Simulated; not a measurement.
Results of a calculation; reference values are marked as such.
Mg8+, configuration [He] 2s2 (the NIST ground configuration). Level of theory: non-relativistic Kohn-Sham, SCAN, spin-polarised, spherical densities, point nucleus; meta-GGA in the generalised Kohn-Sham scheme (a radial shooting solver on a logarithmic mesh with Libxc functionals).

Unscreened Slater integrals over Kohn-Sham orbitals (eV). They are taken over the spin-up orbitals.

F0(2s,2s): 42.804
F0(2s,1s): 59.785
G0(2s,1s): 5.5823
F0(1s,1s): 197.19

The run behind this took 0.61 s of wall time on one thread (processor not recorded).
